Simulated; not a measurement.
Program: an electronic-structure code. Geometries: PBE0-D4/def2-TZVP. ΔE: electronic, gas phase. CCSD(T)/CBS is the MP2 limit (def2-TZVPP, def2-QZVPP) plus CCSD(T) − MP2 in def2-TZVPP, frozen cores. Double bonds are as drawn, so ΔE can hold a change between cis and trans. DFT in def2-TZVPP. HSE06 is defined as in plane-wave codes. For Ga outer-core shells are correlated without core-valence functions, which leaves a few kJ/mol of doubt a bond. Scalar relativity is left out up to krypton. Each species was taken in one conformer, which may not be the lowest. Close contacts that the SMILES don't draw, and that count in the energies: Ga···O 2.36 Å in `O/C=[C](/Cl)[GaH2]`.

Reaction (formal exchange of groups at a Ga–B bond): `[SiH3][B](Cl)[GaH2]` + `C/C(Cl)=C\O` → `O/C=[C](/Cl)[GaH2]` + `CB([SiH3])Cl`

CCSD(T)/CBS gives -54.4 kJ/mol.

**Question.** Another level gave -42.4 kJ/mol. Which?
A. revPBE-D4/def2-TZVPP
B. HSE06-D4/def2-TZVPP
C. r2SCAN/def2-TZVPP
D. CCSD(T)/def2-TZVPP

**Answer.** A. revPBE-D4 -42.4, HSE06-D4 -46.8, r2SCAN -52.8, CCSD(T)/def2-TZVPP -58.5 kJ/mol.

Largest T1 diagnostic among the species: 0.015.

Leaving LDA and LC-ωPBE aside and taking each functional with its dispersion term where it has one, the values, not all of them listed here, spread over 16.7 kJ/mol, from ωB97M-V to revPBE-D4. LDA lies −4.6 kJ/mol from PBE without D4. At CCSD(T), def2-SVP lies −5.7 kJ/mol from the extrapolated value and def2-TZVPP −4.1 kJ/mol.

CCSD(T)/CBS has its own doubt, a few kJ/mol and more with outer-core shells, so smaller differences from it don't rank the levels.

Wall-clock times of runs on species here (9 to 10 atoms): revPBE-D4/def2-TZVPP single point (4 runs), 1.8 to 4.1 s each; CCSD(T)/def2-SVP single point (4 runs), 3.4 to 12 s each; wB97M-V/def2-TZVPP single point (4 runs), 8 to 20 s each; PBE0-D4/def2-TZVP vibrational analysis (4 runs), 2 to 7.9 min each. They ran on 2 to 4 threads of Arm Neoverse N1 or Intel Xeon Platinum 8259CL (where recorded). Some hosts were shared, so the times are rough. The program was a development build.
